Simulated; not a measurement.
Input (HF/def2-TZVP):

Input:
```yaml
crystal:
  periodic: [false, false, false]
  atoms:
    - {symbol: Cd, position_ang: [-0.00000000, -0.00000000, -1.36031263]}
    - {symbol: I, position_ang: [0.00000000, 0.00000000, 1.23198125]}
basis:
  gaussian:
    orbitals: def2-TZVP
hamiltonian:
  xc: {name: HF}
total_charge: 1
relax: {f_tol: 0.003, max_steps: 100}
```

End of the output:

```
reference -12607.00601580 eV, -463.2989257450 hartree; 22, 22 occupied and 68, 68 virtual orbitals, 902 factors
relax step   1: F+E_penalty+E_count = -12607.00601580 eV  Δ(F+E_penalty+E_count) = +0.000e0 eV  max|allowed force component| = 5.308e-2 eV/Å  Δτ_max = 0.0000 Å  (40 SCF iters, accepted)
these checks for a lower state are left out or cut short: starts, cluster_reference, orbital_swaps, neighbouring_geometries, increment
integrals: 0.03 GiB planned
902 factors; integrals over basis functions are off by at most 2.7e-4 eV
mean field: 0.23 GiB planned
mean field evaluation 16: about -12607.0013 eV, gradient 9.4e-1 eV
mean field -12607.00609795 eV, -463.2989287642 hartree, gradient 2.4e-5 eV, S^2 0.000000; 0 other end points of the search recorded, 0 dependent functions left out
the calculation of the forces begins
reference -12607.00609795 eV, -463.2989287642 hartree; 22, 22 occupied and 68, 68 virtual orbitals, 902 factors
relax step   2: F+E_penalty+E_count = -12607.00609795 eV  Δ(F+E_penalty+E_count) = -8.216e-5 eV  max|allowed force component| = 3.234e-2 eV/Å  Δτ_max = 0.0039 Å  (43 SCF iters, accepted)
these checks for a lower state are left out or cut short: starts, cluster_reference, orbital_swaps, neighbouring_geometries, increment
integrals: 0.03 GiB planned
902 factors; integrals over basis functions are off by at most 2.7e-4 eV
mean field: 0.23 GiB planned
mean field evaluation 32: about -12607.0061 eV, gradient 2.4e-5 eV
mean field -12607.00614498 eV, -463.2989304923 hartree, gradient 2.4e-5 eV, S^2 0.000000; 0 other end points of the search recorded, 0 dependent functions left out
the calculation of the forces begins
reference -12607.00614498 eV, -463.2989304923 hartree; 22, 22 occupied and 68, 68 virtual orbitals, 902 factors
relax step   3: F+E_penalty+E_count = -12607.00614498 eV  Δ(F+E_penalty+E_count) = -4.702e-5 eV  max|allowed force component| = 2.942e-4 eV/Å  Δτ_max = 0.0015 Å  (43 SCF iters, accepted)
integrals: 0.03 GiB planned
902 factors; integrals over basis functions are off by at most 2.7e-4 eV
mean field: 0.23 GiB planned
mean field -12607.00614498 eV, -463.2989304923 hartree, gradient 2.4e-5 eV, S^2 0.000000; 1 other end points of the search recorded, 0 dependent functions left out
the calculation of the forces begins
reference -12607.00614498 eV, -463.2989304923 hartree; 22, 22 occupied and 68, 68 virtual orbitals, 902 factors
Total energy: -12607.00614498 eV, -463.2989304923 hartree
Atom 0 at    -0.000000    -0.000000    -1.357900 Å, force     0.000000     0.000000     0.000294 eV/Å
Atom 1 at     0.000000     0.000000     1.229568 Å, force    -0.000000     0.000000    -0.000294 eV/Å
Dipole moment:    -0.000000    -0.000000    -1.690192 e Å
```
